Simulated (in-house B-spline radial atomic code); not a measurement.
Inner levels of einsteinium as electrons are removed. A shift is the extra binding of the orbital against the neutral atom ([Rn] 5f5/2(6) 5f7/2(5) 7s2). The density at the nucleus is averaged over the nuclear charge. Computed with an all-electron radial atomic-structure program (B-spline basis): Dirac-Hartree-Fock, jj configuration that fills j = l - 1/2 first, finite nuclei.

A number in brackets counts the electrons of a j subshell.

```tsv
ion	configuration	shift of 2p1/2 (eV)	shift of 5p3/2 (eV)	shift of 5s1/2 (eV)	radius of 2p1/2 (bohr)	radius of 5p3/2 (bohr)	radius of 5s1/2 (bohr)	Σ<r²> (bohr²)	change of density at nucleus (bohr⁻³)
Es18+	[Xe] 4f14 5d10 5f5/2(1) 6s2	386.51	361.97	369.7	0.040312	0.65708	0.57293	16.347	4041.93
Es19+	[Xe] 4f14 5d10 6s2	?	?	?	?	?	?	?	?
Es20+	[Xe] 4f14 5d10 6s1	448.68	416.9	425.66	0.040312	0.65208	0.57172	14.079	427.86
Es21+	[Xe] 4f14 5d10	?	?	?	?	?	?	?	?
Es22+	[Xe] 4f14 5d3/2(4) 5d5/2(5)	518.42	473.29	484.73	0.040311	0.64629	0.56903	12.105	-3449.16
Es23+	[Xe] 4f14 5d3/2(4) 5d5/2(4)	559.89	504.51	518.56	0.040311	0.64264	0.5668	11.437	-2950.42
Es24+	[Xe] 4f14 5d3/2(4) 5d5/2(3)	602.13	536.09	552.81	0.040311	0.63902	0.56457	10.789	-2433.43
Es25+	[Xe] 4f14 5d3/2(4) 5d5/2(2)	?	?	?	?	?	?	?	?
Es26+	[Xe] 4f14 5d3/2(4) 5d5/2(1)	688.96	600.36	622.5	0.04031	0.63189	0.56007	9.5544	-1345.23
Es27+	[Xe] 4f14 5d3/2(4)	733.53	633.03	657.94	0.040309	0.62839	0.55781	8.9646	-773.97
Es28+	[Xe] 4f14 5d3/2(3)	779.63	668.02	694.21	0.040308	0.6248	0.55548	8.4135	-136.08
Es29+	[Xe] 4f14 5d3/2(2)	826.51	703.37	730.86	0.040307	0.62125	0.55315	7.8781	520.48
```

Problem. Fill in the row of Es19+.

Solution. shift of 2p1/2 (eV): 420.14; shift of 5p3/2 (eV): 391.69; shift of 5s1/2 (eV): 400.37; radius of 2p1/2 (bohr): 0.040313; radius of 5p3/2 (bohr): 0.65416; radius of 5s1/2 (bohr): 0.57137; Σ<r²> (bohr²): 15.405; change of density at nucleus (bohr⁻³): 4585.38.

Problem. Fill in the row of Es21+.

Solution. shift of 2p1/2 (eV): 477.75; shift of 5p3/2 (eV): 442.45; shift of 5s1/2 (eV): 451.31; radius of 2p1/2 (bohr): 0.040312; radius of 5p3/2 (bohr): 0.64998; radius of 5s1/2 (bohr): 0.57124; Σ<r²> (bohr²): 12.796; change of density at nucleus (bohr⁻³): -3929.61.

Problem. Fill in the row of Es25+.

Solution. shift of 2p1/2 (eV): 645.16; shift of 5p3/2 (eV): 568.05; shift of 5s1/2 (eV): 587.45; radius of 2p1/2 (bohr): 0.04031; radius of 5p3/2 (bohr): 0.63544; radius of 5s1/2 (bohr): 0.56232; Σ<r²> (bohr²): 10.162; change of density at nucleus (bohr⁻³): -1898.47.

Run times: 13 timed runs behind this needed 0.77 to 2.2 s of wall time each (median 1.2 s), on one thread (processor not recorded).
